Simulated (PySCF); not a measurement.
A PySCF script (with the pyscf-properties extension) for the NMR shieldings of `C[S@+]([AlH3-])CS(C)(=O)=O`, C₃H₁₁AlO₂S₂, on a PBE0-D3(BJ)/def2-SVP geometry:

```python
import basis_set_exchange as bse
import numpy as np
from pyscf import gto, scf
from pyscf.prop import nmr

atoms = """
C    -1.401586    1.513540   -0.980219
S    -1.132039   -0.275373   -0.983229
Al   -2.894805   -1.059300    0.593655
C     0.226506   -0.449390    0.186187
S     1.781466    0.142484   -0.538065
C     2.999718   -0.351167    0.663354
O     1.724708    1.602863   -0.552331
O     2.014241   -0.609089   -1.761462
H    -1.618317    1.858703    0.040163
H    -2.274141    1.682107   -1.625307
H    -0.513708    2.012704   -1.386205
H    -2.521652    0.002468    1.744964
H    -4.198239   -0.793622   -0.290929
H    -2.326274   -2.546094    0.782923
H     0.021423    0.101821    1.116793
H     0.324555   -1.526301    0.388674
H     3.951207    0.021468    0.259034
H     3.020839   -1.445847    0.733745
H     2.785371    0.125116    1.628226
"""
names = dict.fromkeys(["C", "S", "Al", "O", "H"], "pcSseg-1")
basis = {el: gto.basis.parse(bse.get_basis(n, elements=[el], fmt="nwchem")) for el, n in names.items()}
mol = gto.M(atom=atoms, basis=basis, charge=0, verbose=0)
mf = scf.RHF(mol)
mf.conv_tol = 1e-9
mf.kernel()

calc = nmr.RHF(mf)   # GIAO
C = mf.mo_coeff
Co = C[:, mf.mo_occ > 0]
resp = mf.gen_response(singlet=True, hermi=2)
def vind(x):   # induced exchange potential for any number of trial vectors
    d = np.einsum("pi,xij,qj->xpq", C, 2 * x.reshape(-1, C.shape[1], Co.shape[1]), Co, optimize=True)
    return np.einsum("xpq,pi,qj->xij", resp(d - d.transpose(0, 2, 1)), C, Co, optimize=True).ravel()
mo1, _ = nmr.rhf.solve_mo1(calc, with_cphf=vind)
sigma = calc.kernel(mo1)
for i, s in enumerate(sigma):   # ppm
    print("%2d %-2s %9.2f" % (i, mol.atom_pure_symbol(i), np.trace(s) / 3))
```

Question: What does it print?

Answer: 
```
 0 C     170.36
 1 S     629.18
 2 Al    457.26
 3 C     137.42
 4 S     223.66
 5 C     150.30
 6 O     155.90
 7 O     163.51
 8 H      29.39
 9 H      29.57
10 H      28.03
11 H      28.16
12 H      27.79
13 H      27.98
14 H      28.63
15 H      28.63
16 H      28.49
17 H      29.27
18 H      29.15
```

These numbers come from an equivalent density-fitted implementation of the same equations, which agrees with the script to about 0.01 ppm for H and up to a few tenths of a ppm for heavy atoms, so last digits may differ.

Question: Turn these shieldings into chemical shifts. Shifts are taken against calculated references (same method and geometry level): ¹³C (σref 190.85), ¹H (σref 31.69) against TMS; ³³S (σref 513.52) against CS2; AlH4- for ²⁷Al (σref 516.24); ¹⁷O (σref 333.31) vs H2O.

Answer: Averaging equivalent atoms: C 3: 53.4; C 5: 40.5; C 0: 20.5; S 4: 290; S 1: -116; Al 2: 59.0; O 6: 177.4; O 7: 169.8; H 11/12/13: 3.71; H 14: 3.06; H 15: 3.05; H 16/17/18: 2.71; H 8/9/10: 2.69 ppm. Experimental scales use liquid or dissolved standards, which lie at an offset from isolated H2O (liquid H2O: subtract about 36 ppm).

Size and cost of the density-fitted run: 212 basis functions, 22 s wall time on 1 thread of an Arm Neoverse V1, shared host; peak memory 1.1 GiB.
